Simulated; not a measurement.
Saddle point of C₂H₁₃NO₄SiTi, singlet (C₂H₁₃NO₄SiTi ([CH3][N]([CH3])[SiH2][OH][TiH]([OH])([OH])[OH]) → TiSiH₆O₄ ([OH][Ti]([OH])([OH])[O][SiH3]) + C₂H₇N (CNC); bonds formed: Si1–H13, N2–H5; dative contacts that become bonds: O6–Ti7; bonds broken: Si1–N2, H5–O6, Ti7–H13), PBE0-D4/def2-TZVP structure:

Si1  (-0.920, 0.355, 0.084)
N2  (-0.725, -1.525, 0.118)
C3  (-1.012, -2.196, 1.367)
C4  (-1.245, -2.261, -1.014)
H5  (0.698, -0.840, -0.039)
O6  (0.828, 0.202, -0.078)
Ti7  (1.513, 2.008, -0.237)
O8  (3.268, 1.648, -0.302)
O9  (1.137, 2.783, -1.811)
O10  (1.401, 3.094, 1.191)
H11  (-1.806, 0.435, -1.110)
H12  (-1.540, 0.509, 1.430)
H13  (-0.575, 1.946, -0.001)
H14  (-0.589, -1.640, 2.207)
H15  (-2.093, -2.298, 1.549)
H16  (-0.580, -3.203, 1.379)
H17  (-0.995, -1.754, -1.948)
H18  (-2.340, -2.367, -0.977)
H19  (-0.817, -3.270, -1.054)
H20  (3.985, 1.818, 0.310)
H21  (1.774, 2.944, -2.512)
H22  (0.635, 3.612, 1.447)
(Å)

Energies are electronic, without zero-point energy. Barriers and step energies count from the start structure reached by relaxing down the imaginary mode; all methods use the PBE0-D4 structures, on which another method's saddle can fall below an end. Computed with an electronic-structure code (basis: def2-TZVPP, with def2-QZVPP for the basis limit); correlated methods freeze the cores. B3LYP uses VWN-RPA correlation. Extrapolation: Hartree–Fock as exp(−7.88 √X), correlation as X^−2.97.

```csv
method,barrier (kJ/mol),step energy (kJ/mol)
SPW92,29.8,-74.2
PBE-D4,?,-94.1
BLYP-D4,66.5,-101.8
r2SCAN-D4,56.4,-92.1
B97M-V,72.7,-84.7
PBE0-D4,63.6,-88.5
B3LYP-D4,78.8,-96.3
r2SCAN0-D4,70.4,-86.5
BHLYP-D4,97.5,-91.7
CAM-B3LYP-D4,?,-89.7
wB97X-V,81.1,-87.1
wB97M-V,84.5,-79.8
B2PLYP,76.6,-93.1
PBE-QIDH,68.8,-85.3
RPA on PBE,76.2,-84.5
HF,132.9,-97.4
MP2,?,-89.9
CCSD,88.3,-85.4
CCSD(T),74.4,-87.4
```

**Question.** Fill in the withheld barriers. (Judge from chemistry; the value comes from the calculation.)

**Answer.** The calculation gives: PBE-D4 47.0; CAM-B3LYP-D4 85.6; MP2 66.9 kJ/mol. Each is the energy of the saddle less that of the start structure, by the same method.

For comparison, the barrier by CCSD(T) at an estimated basis limit (MP2 extrapolated from triple and quadruple zeta, plus CCSD(T) − MP2 in triple zeta) is 77.2 kJ/mol.

T1 diagnostic: at most 0.021.

Labels in which every atom is bracketed show which atoms are joined, not bond orders.

For scale, one of the runs: CCSD(T)/def2-TZVPP, 505 basis functions, launched by `dft run in.yaml --threads 4 --pin off --events-out ev --progress --plain --max-ram 66560MiB --backend cuda --devices 0, --max-vram 37GiB`. Time: 4.5 min of wall clock on 4 CPU threads of an AMD EPYC 7R13 and a share of one NVIDIA H100; the host was shared. Peak host memory: 2.6 GiB.
